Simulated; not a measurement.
Reactions of C$_{5}$H$_{8}$O, SMILES `C#CC(C)OC`.

Calculated with an electronic-structure code (gas phase, PBE0-D4/def2-TZVP geometries, no zero-point term in ΔE). CCSD(T)/CBS adds triple-zeta CCSD(T) − MP2 to the extrapolated MP2 energy (def2 sets, frozen cores). This one scheme is used for every species. Functionals use def2-TZVPP. Each species was taken in one conformer, which may not be the lowest.

```json
{"reaction": "`C#CC(C)OC` + H₂ → `CCOC` + `C#C`", "PBE0-D4 (kJ/mol)": "-34", "CCSD(T)/CBS(def2) (kJ/mol)": "-37"}
{"reaction": "`C#CC(C)OC` + `CC1=CC1` → `C#CC1C=C1C` + `CCOC`", "PBE0-D4 (kJ/mol)": "-16", "CCSD(T)/CBS(def2) (kJ/mol)": "-12"}
{"reaction": "`C#CC(C)OC` + `BN=C` → `C#CBN=C` + `CCOC`", "PBE0-D4 (kJ/mol)": "-59", "CCSD(T)/CBS(def2) (kJ/mol)": "-60"}
{"reaction": "`C#CC(C)OC` + `NCN` → `CNCN` + `C#CCOC`", "PBE0-D4 (kJ/mol)": "45", "CCSD(T)/CBS(def2) (kJ/mol)": "50"}
{"reaction": "`C#CC(C)OC` + `O[SiH]([SiH3])Cl` → `CO[SiH]([SiH3])Cl` + `C#CCOC`", "PBE0-D4 (kJ/mol)": "69", "CCSD(T)/CBS(def2) (kJ/mol)": "74"}
{"reaction": "`C#CC(C)OC` → `CC1=CCCO1`", "PBE0-D4 (kJ/mol)": "-188", "CCSD(T)/CBS(def2) (kJ/mol)": "-159"}
```

Largest T1 diagnostic: 0.016, for `BN=C`.

Wall times of runs on species here (2 to 14 atoms): PBE0-D4/def2-TZVPP single point (14 runs), 0.05 to 6 s each; PBE0-D4/def2-TZVP vibrational analysis (12 runs), 0.15 s to 5.2 min each. They ran on 2 to 4 threads of various Arm Neoverse and Intel Xeon processors (where recorded). Some hosts were shared with other jobs. The program was a development build.
